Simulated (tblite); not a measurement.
Compound: C5H5OS (doublet state).
SMILES with atom numbers: `[CH:1]#[C:2][CH2:3][S:4][CH2:5][C:6]=[O:7]` (hydrogens: H8 on C1; H9, H10 on C3; H11, H12 on C5)
Bond orders are those of one Lewis drawing.

Computed with GFN2-xTB (tblite), gas phase: L-BFGS steps from a force-field or distance-geometry start until the largest atomic force falls under 0.01 eV/Å.

At the end of the run (lengths in Å): C6=O7 1.191, C5–H12 1.097, C2–C3 1.437, C3–S4 1.838, C5–H11 1.092, C3–H9 1.090, S4–C5 1.820, C5–C6–O7 130.2°, C3–S4–C5 98.0°, C1–C2–C3 175.7°, S4–C5–C6 113.8°, C2–C3–S4–C5 -60°, C3–S4–C5–C6 62°, S4–C5–C6–O7 -155°, H11–C5–C6–O7 89°, H9–C3–S4–C5 179°.

Question: These geometries were met on the way; a selection of coordinates is given. Order them by energy above the end point, lowest first.
A. C6=O7 1.188, C5–H12 1.094, C2–C3 1.436, C3–S4 1.838, C5–H11 1.093, C3–H9 1.090, S4–C5 1.829, C5–C6–O7 132.7°, C3–S4–C5 99.6°, C1–C2–C3 176.3°, S4–C5–C6 113.3°, C2–C3–S4–C5 -71°, C3–S4–C5–C6 69°, S4–C5–C6–O7 -172°, H11–C5–C6–O7 70°, H9–C3–S4–C5 170°
B. C6=O7 1.191, C5–H12 1.093, C2–C3 1.441, C3–S4 1.834, C5–H11 1.094, C3–H9 1.093, S4–C5 1.827, C5–C6–O7 130.2°, C3–S4–C5 103.4°, C1–C2–C3 176.9°, S4–C5–C6 117.1°, C2–C3–S4–C5 -70°, C3–S4–C5–C6 65°, S4–C5–C6–O7 180°, H11–C5–C6–O7 64°, H9–C3–S4–C5 171°
C. C6=O7 1.235, C5–H12 1.129, C2–C3 1.470, C3–S4 1.805, C5–H11 1.123, C3–H9 1.121, S4–C5 1.790, C5–C6–O7 118.3°, C3–S4–C5 108.7°, C1–C2–C3 178.3°, S4–C5–C6 112.3°, C2–C3–S4–C5 -67°, C3–S4–C5–C6 66°, S4–C5–C6–O7 180°, H11–C5–C6–O7 62°, H9–C3–S4–C5 168°
D. C6=O7 1.193, C5–H12 1.093, C2–C3 1.436, C3–S4 1.867, C5–H11 1.096, C3–H9 1.097, S4–C5 1.818, C5–C6–O7 125.2°, C3–S4–C5 104.9°, C1–C2–C3 178.3°, S4–C5–C6 115.5°, C2–C3–S4–C5 -69°, C3–S4–C5–C6 65°, S4–C5–C6–O7 179°, H11–C5–C6–O7 62°, H9–C3–S4–C5 168°
E. C6=O7 1.178, C5–H12 1.097, C2–C3 1.443, C3–S4 1.856, C5–H11 1.106, C3–H9 1.110, S4–C5 1.810, C5–C6–O7 122.3°, C3–S4–C5 106.1°, C1–C2–C3 179.1°, S4–C5–C6 114.3°, C2–C3–S4–C5 -68°, C3–S4–C5–C6 66°, S4–C5–C6–O7 179°, H11–C5–C6–O7 62°, H9–C3–S4–C5 168°

Answer: A (0.046 eV), B (0.076 eV), D (0.125 eV), E (0.209 eV), C (0.537 eV).

```
step  E above end (eV)  rms distance from the end, all atoms (Å)  largest force (eV/Å)  rms shift of all bonds from the end (Å)
  24             0.046                                     0.248                 0.104                                    0.004
  10             0.076                                     0.299                 0.218                                    0.003
   4             0.125                                     0.310                 0.708                                    0.010
   2             0.209                                     0.312                 1.997                                    0.014
   0             0.537                                     0.316                 4.404                                    0.030
```

Rows stand in the order of the answer.

The GFN2-xTB geometry optimisation behind this (12 atoms in its input) took 0.37 s of wall time on one thread of Arm Neoverse V2, with a peak memory of 0.18 GiB. The host was shared, so the time is rough.
